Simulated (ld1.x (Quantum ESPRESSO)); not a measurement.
# Building the PAW potential for fluorine (BLYP, scalar-relativistic).

ld1.x (Quantum ESPRESSO) 7.5 was run on this input:

```
&input
   title='F', zed=9., rel=1, dft='BLYP', iswitch=3,
   config='[He] 2s2 2p5 3d-2',
   nld=3, rlderiv=1.60, eminld=-4.0, emaxld=5.0, deld=0.02
 /
 &inputp
   pseudotype=3, lpaw=.true., tm=.true., lloc=-2, rcloc=0.75,
   nlcc=.true., rcore=0.30,
   which_augfun='PSQ', rmatch_augfun_nc=.true.,
   file_pseudopw='F.UPF', file_wfcaegen='ae.wfc', file_wfcncgen='nc.wfc', file_beta='beta', file_chi='chi', file_wfcusgen='us.wfc'
 /
6
2S  1  0   2.00   0.00  0.35  0.35  0.0
2S  1  0   0.00  -1.50  0.35  0.35  0.0
2P  2  1   5.00   0.00  1.25  1.45  0.0
2P  2  1   0.00  -0.35  1.25  1.45  0.0
3D  3  2  -2.00   0.25  0.95  1.30  0.0
3D  3  2  -2.00   1.20  0.95  1.30  0.0
 &test
   configts(1)='2s2 2p5'
 /
```

Command:

```bash
ld1.x < F.in > F.out
```

The program printed (shortened: banner, matrices, multipoles, cross overlaps and the repeated all-electron block are left out):

```
[... start of the log left out ...]
     Eh   =      99.367765 Ry,      49.683882 Ha,    1351.967312 eV
     Exc  =     -20.616616 Ry,     -10.308308 Ha,    -280.503346 eV

     normalization and overlap integrals

     s(1S/1S) =  1.000000  <r> =   0.1763  <r2> =    0.0420  r(max) =   0.1139
     s(2S/2S) =  1.000000  <r> =   1.0042  <r2> =    1.2317  r(max) =   0.7617
     s(2P/2P) =  1.000000  <r> =   1.1066  <r2> =    1.6480  r(max) =   0.7066

     ------------------------ End of All-electron run ------------------------

     --------------------- Generating PAW atomic setup --------------------

      Generating local potential from pseudized AE potential:
      Matching radius rcloc =   0.7500
      Enforcing V''(0)=0 (lloc=-2)

      Local pseudo, rcloc= 0.743 Estimated cut-off energy=    54.61 Ry

      Computing core charge for nlcc:

       r > 0.30 : true rho core
       r < 0.30 : rho core = a sin(br)/r    a=  15.75  b=   8.49

      Integrated core pseudo-charge :   0.82
      Wfc-us  2P rcutus= 1.459  Estimated cut-off energy=    37.27 Ry
      Wfc-us  2P rcutus= 1.459  Estimated cut-off energy=    40.68 Ry
      Wfc-us  3D rcutus= 1.288  Estimated cut-off energy=    61.22 Ry
      Wfc-us  3D rcutus= 1.288  Estimated cut-off energy=    62.06 Ry

 %%%%%%%%%%%%%%%%%%%%%%%%%%%%%%%%%%%%%%%%%%%%%%%%%%%%%%%%%%%%%%%%%%%%%%%%%%%%%%
     Error in routine invmat (1):
     error in DGETRF
 %%%%%%%%%%%%%%%%%%%%%%%%%%%%%%%%%%%%%%%%%%%%%%%%%%%%%%%%%%%%%%%%%%%%%%%%%%%%%%

     stopping ...
```

The run stopped because a PAW channel has rcut = rcutus, so it is not pseudised and its block of the matrix B = ⟨φ|χ⟩ is zero.

The run took about 0.08 s on one core of a shared server CPU.
